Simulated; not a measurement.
Relaxation of C₂H₃AlF₂ (8 atoms, charge 0, multiplicity 1), to a largest force component of 0.015 eV/Å in at most 40 steps.

Computed with an electronic-structure code, RKS PBE/6-31G.

```xyz
8
Properties=species:S:1:pos:R:3:forces:R:3
C 0.488 -0.048 1.388 -0.32 1.26 -1.37
C -0.238 -0.565 0.370 -0.30 -1.48 1.57
Al -1.315 -2.228 0.540 0.11 -0.31 1.25
F -2.353 -2.767 -0.744 0.30 0.01 0.48
F -1.317 -3.125 2.113 -0.06 0.84 -1.74
H 0.978 0.945 1.238 -0.03 -0.65 0.33
H 0.481 -0.479 2.354 0.35 -0.54 1.29
H -0.282 -0.032 -0.530 -0.04 0.87 -1.80
```

Task: Where does it end, and by what steps?

Result: The run converged. Limits of this set-up: no polarisation functions. After 6 steps the energy has fallen by 0.250 eV; F4 moved furthest, 0.12 Å.

| step | energy less start (eV) | largest force component (eV/Å) | accepted |
| --- | --- | --- | --- |
| 0 | 0.0000 | 1.804 | yes |
| 1 | 0.0428 | 2.457 | no |
| 2 | -0.1927 | 0.766 | yes |
| 3 | -0.2392 | 0.358 | yes |
| 4 | -0.2493 | 0.074 | yes |
| 5 | -0.2497 | 0.056 | yes |
| 6 | -0.2500 | 0.013 | yes |

```xyz
8
Properties=species:S:1:pos:R:3
C 0.441 -0.047 1.385
C -0.295 -0.535 0.358
Al -1.323 -2.170 0.560
F -2.293 -2.855 -0.678
F -1.303 -3.033 2.044
H 1.029 0.876 1.294
H 0.493 -0.542 2.362
H -0.307 0.007 -0.597
```

Whether the end is a true minimum wasn't checked by a vibrational analysis.

Run time: 19 s on 1 thread of Arm Neoverse V1 (shared host), peak memory 0.13 GiB.
